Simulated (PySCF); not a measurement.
**Mayer bond orders and bond lengths**

Compound: [Nb(CO)6]-, C6NbO6 (charge -1 and singlet state).
Structure used (PBE0-D3(BJ)/def2-SVP), in Å, numbered top down from 1:
```xyz
13
C6NbO6 angstrom
Nb     0.0029   -0.0042    0.0019
C     -0.0158   -0.0162    2.1211
O     -0.0295   -0.0228    3.2770
C      0.0176    0.0102   -2.1174
O      0.0265    0.0194   -3.2733
C      2.1220   -0.0040    0.0163
O      3.2779   -0.0033    0.0250
C     -2.1166   -0.0063   -0.0186
O     -3.2724   -0.0090   -0.0338
C      0.0004    2.1153    0.0162
O     -0.0019    3.2712    0.0244
C      0.0075   -2.1233   -0.0068
O      0.0122   -3.2792   -0.0096
```

Bond orders from the PBE0/pcSseg-1 (def2-TZVP on Nb) density (PySCF). Isolated species at its PBE0-D3(BJ)/def2-SVP geometry, gas phase. Atoms past krypton carry effective core potentials; spin–orbit coupling is left out. The pcSseg-1 basis has no diffuse functions, a weakness for an anion.

Q: Give the Mayer order of every bond, beside its length.

A: 
```csv
bond,length (Å),Mayer order
Nb1–C2,2.119,0.865
Nb1–C4,2.119,0.865
Nb1–C6,2.119,0.865
Nb1–C8,2.120,0.865
Nb1–C10,2.120,0.864
Nb1–C12,2.119,0.865
C2–O3,1.156,2.130
C4–O5,1.156,2.130
C6–O7,1.156,2.130
C8–O9,1.156,2.130
C10–O11,1.156,2.130
C12–O13,1.156,2.130
```

Q: Sum the orders of all bonds at each heavy atom with more than one neighbour.

A: Nb1 5.189, C2 2.995, C4 2.995, C6 2.995, C8 2.995, C10 2.994, C12 2.995. Orders between atoms that aren't bonded are not in these sums.

Mayer orders depend on the basis set.

Time and hardware: the PBE0/pcSseg-1 Nb:def2-TZVP NMR shielding run behind this (13 atoms in its input) took 2.3 min of wall time on one thread of AMD EPYC, with a peak memory of 1.4 GiB. The host was shared with other jobs.
